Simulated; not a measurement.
Coulomb parameter of the 5f shell of the neptunium ion Np+ in the model configuration [Rn] 5f4 6d1 7s1, as a second difference U = [E(n + 0.5) + E(n - 0.5) - 2 E(n)] / (0.5)^2 with all orbitals relaxed. "Bare": the charge of the atom changes with n. "Screened": the 6d shell takes up the change at fixed total charge, which measures U(5f,5f) + U(6d,6d) - 2 U(5f,6d). All-electron calculation, scalar-relativistic Kohn-Sham, PBE, spin-unpolarised, spherical densities, point nucleus. Program: a radial shooting solver on a logarithmic mesh with Libxc functionals.

case                  configuration  E - E(n) (eV)
start              [Rn] 5f4 6d1 7s1          0.000
bare +0.5        [Rn] 5f4.5 6d1 7s1         -3.894
bare -0.5        [Rn] 5f3.5 6d1 7s1          6.677
screened +0.5  [Rn] 5f4.5 6d0.5 7s1         -1.018
screened -0.5  [Rn] 5f3.5 6d1.5 7s1          1.566

U(bare) = 11.132 eV, U(screened by 6d) = 2.190 eV, against the Slater integral F0(5f,5f) = 17.900 eV with frozen orbitals.

Time and hardware: 5 timed runs behind this took 0.22 to 0.24 s of wall time each (median 0.23 s), on one thread (processor not recorded).
